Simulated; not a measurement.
Al7N7H20 nanodot (charge 0, multiplicity 1)

The numbers are results of PBE0-D3(BJ)/def2-SVP // PBE-D3(BJ)/def2-SVP run with an electronic-structure code, not measurements.

```json
{
 "HOMO": "-6.98 eV",
 "dipole_moment": "7.86 D",
 "LUMO": "-0.07 eV",
 "HOMO–LUMO gap": "6.91 eV",
 "vertical ionisation energy (Delta-SCF)": "8.33 eV",
 "total_energy": "-2090.9249 Ha",
 "cost": "around 16 core-minutes (rough)"
}
```

```xyz
34

N     -1.6295     0.6824     0.3163
Al    -0.9017    -0.5133     1.6641
Al    -0.5130     1.6640    -0.9017
N      0.3163    -1.6296     0.6822
N      0.6824     0.3164    -1.6299
Al     1.6640    -0.9015    -0.5134
Al    -2.7767    -0.7388    -0.4207
N     -1.6857    -1.6857    -1.6854
Al    -0.4207    -2.7767    -0.7389
Al    -0.7391    -0.4208    -2.7767
N      0.3942     0.7292     2.6668
N      0.7292     2.6668     0.3942
Al     1.7309     1.7308     1.7308
N      2.6668     0.3942     0.7291
H     -2.2892     1.3534     0.7458
H     -1.6215    -0.9897     3.0191
H     -0.9895     3.0190    -1.6218
H      0.7460    -2.2892     1.3531
H      1.3532     0.7458    -2.2898
H      3.0190    -1.6217    -0.9898
H     -4.2530    -0.3104    -0.8581
H     -2.5752    -1.6930     0.9163
H     -2.2818    -2.2817    -2.2815
H      0.9161    -2.5755    -1.6933
H     -0.8582    -4.2530    -0.3102
H     -0.3106    -0.8585    -4.2530
H     -1.6934     0.9161    -2.5754
H     -0.2230     1.3418     3.2245
H      0.8081     0.1211     3.3922
H      0.1207     3.3919     0.8083
H      1.3416     3.2249    -0.2228
H      2.6572     2.6570     2.6571
H      3.2242    -0.2233     1.3417
H      3.3923     0.8079     0.1211
```
